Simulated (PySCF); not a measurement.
Identify the unknown among the candidates.

All candidates are C3H12AlAs.

| technique | computed result |
| --- | --- |
| Triplet | lowest triplet excitation (Tamm–Dancoff): 5.66 eV [TDA wB97X-D/def2-SVPD] |
| 1H NMR | chemical shifts (computed TMS as zero) by class: 4.27 (2 H), 3.49 (3 H), 1.08 (6 H), 0.24 (1 H) ppm [GIAO PBE0/pcSseg-1] |
| Rotational structure | rotational constants A, B, C: 3.230, 1.155, 1.072 GHz [PBE0-D3(BJ)/def2-SVP] |
| 13C NMR | chemical shifts (computed TMS as zero) by class: 23.1 (2 C), 9.5 (1 C) ppm [GIAO PBE0/pcSseg-1] |
| Dipole | 3.33 D [wB97X-D/def2-SVPD] |
| XPS | C1s 289.1, C1s 290.1 (×2), Al1s 1565.3 eV [ΔSCF SCAN, pcX-2 on the ionised atom, pcseg-1 elsewhere, spin-free X2C] |

Gas-phase values; electronic properties from PySCF, density fitting. Levels stand in brackets. The structure is a single PBE0-D3(BJ)/def2-SVP conformer in the gas phase; no vibrational or solvent corrections. Relativistic effects, spin–orbit coupling among them, are left out (core-ionisation runs apart) although an element past zinc is present. Each NMR value is the plain mean over a class of atoms that symmetry, rotation or inversion makes alike.

**Question.** Which candidate is it?
A. `C[CH2][Al@@H-]([CH3])[AsH3+]`
B. `CC[CH2][AlH2-][AsH3+]`
C. `C[CH](C)[AlH2-][AsH3+]`
D. `CC(C)[AsH2+][AlH3-]`

**Answer.** C. It is `C[CH](C)[AlH2-][AsH3+]`. Numbering: `[CH3:1][CH:2]([CH3:3])[AlH2-:4][AsH3+:5]`. 3 carbons fall into 2 classes; from least to most shielded: methyl carbon [C1/C3] (23.1 ppm, 2 C), sp3 CH carbon [C2] (9.5 ppm). Hydrogen classes from least to most shielded: 2 H on an aluminium bonded to As, C and 2 H, Al4 (4.27 ppm), 3 H on an arsenic bonded to Al and 3 H, As5 (3.49 ppm), 6 H on 2 methyl carbons, C1/C3 (1.08 ppm, a mean of values up to 1.1 ppm apart in this geometry), 1 H on an sp3 CH carbon, C2 (0.24 ppm). The core levels belong to: C1s 289.1 eV, sp3 CH carbon [C2]; C1s 290.1 eV, methyl carbon [C1/C3]; Al1s 1565.3 eV, aluminium bonded to As, C and 2 H [Al4]. No core level of As was computed. By its constants the optimised geometry is an asymmetric top. NMR values of atoms bound to As lack the spin–orbit term that these neighbours bring.

The others, at the same levels:
- `CC(C)[AsH2+][AlH3-]` fails: its computed 13C shifts are 27.5 (1 C), 24.7 (2 C) ppm, core binding energies are C1s 291.0 (×2), C1s 291.2, Al1s 1565.3 eV and 1H shifts are 3.90 (3 H), 3.84 (2 H), 1.92 (1 H), 1.36 (6 H) ppm.
- `CC[CH2][AlH2-][AsH3+]` fails: it has 3 carbon classes against 2; its computed 13C shifts are 22.7 (1 C), 21.1 (1 C), 10.9 (1 C) ppm, core binding energies are C1s 289.0, C1s 290.2, C1s 290.3, Al1s 1565.3 eV and 1H shifts are 4.24 (2 H), 3.57 (3 H), 1.62 (2 H), 0.88 (3 H), 0.26 (2 H) ppm.
- `C[CH2][Al@@H-]([CH3])[AsH3+]` fails: it has 3 carbon classes against 2; its computed 13C shifts are 13.1 (1 C), 2.2 (1 C), -11.9 (1 C) ppm, core binding energies are C1s 289.0, C1s 289.0, C1s 290.2, Al1s 1565.1 eV and 1H shifts are 4.39 (1 H), 3.40 (3 H), 1.03 (3 H), 0.04 (1 H), -0.03 (1 H), -0.58 (3 H) ppm.

Each candidate is one conformer, not necessarily the lowest. The conformers computed, where there is a choice (atom-mapped SMILES and torsion angles):
- `[CH3:1][CH:2]([CH3:3])[AlH2-:4][AsH3+:5]`: C1–C2–Al4–As5 -64°
- `[CH3:1][CH:2]([CH3:3])[AsH2+:4][AlH3-:5]`: C1–C2–As4–Al5 -57°
- `[CH3:1][CH2:2][CH2:3][AlH2-:4][AsH3+:5]`: C1–C2–C3–Al4 -61°, C2–C3–Al4–As5 83°
- `[CH3:1][CH2:2][Al@@H-:3]([CH3:4])[AsH3+:5]`: C1–C2–Al3–C4 -163°

Run times: 10 timed runs behind this (inputs of 17 atoms) took 23 s to 4.4 min of wall time each (median 54 s), on one thread of Arm Neoverse N1 or Arm Neoverse V2 (where recorded). Among them: PBE0/pcSseg-1 NMR shielding (4 runs), 23 to 60 s each; PBE0-D3(BJ)/def2-SVP geometry optimisation, 3.2 min; TDDFT wB97X-D/def2-SVPD, 4.4 min. Each time covers all that its run computed. Some hosts were shared with other jobs.
